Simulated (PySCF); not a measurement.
# How methods differ on the ionisation energy of Fm⁶⁹⁺

Fm⁶⁹⁺ [Ar] 3d10 4s2 4p1 (2P) → Fm⁷⁰⁺ [Ar] 3d10 4s2 (1S), as a difference of total energies. Computed with PySCF 2.14 in an even-tempered Gaussian basis (17 s from 12 bohr⁻², ratio 2.5; 14 p from 15 bohr⁻², ratio 2.5; 7 d from 27 bohr⁻², ratio 2.5; 4 f from 71 bohr⁻², ratio 2.7; 4 g from 110 bohr⁻², ratio 2.7), with scalar relativity by spin-free X2C-1e. Correlated levels: outer shells: [Ne] frozen; virtual orbitals above 40 to 60 times the deepest correlated orbital energy dropped. The calculations carry no spin-orbit coupling.

| method | ionisation energy (eV) |
| --- | --- |
| UHF | 5151.1 |
| LDA | 5154.6 |
| PBE | 5154.1 |
| PBE0 | 5153.7 |
| r2SCAN | 5153.3 |
| B3LYP | 5154.8 |
| r2SCANh | 5153.3 |
| MP2 (outer shells) | 5152.2 |
| SCS-MP2 (outer shells) | 5152.1 |

A first-order spin-orbit estimate (lowest level to lowest level, LS coupling) adds 285.2 eV.

Breit and QED terms and the two-electron picture change are absent.

First order in ζ underestimates the shift of j = l − 1/2 levels at high Z.

For comparison: 5510 ± 50 eV (theoretical estimate listed by NIST; NIST Atomic Spectra Database, ionization energies).
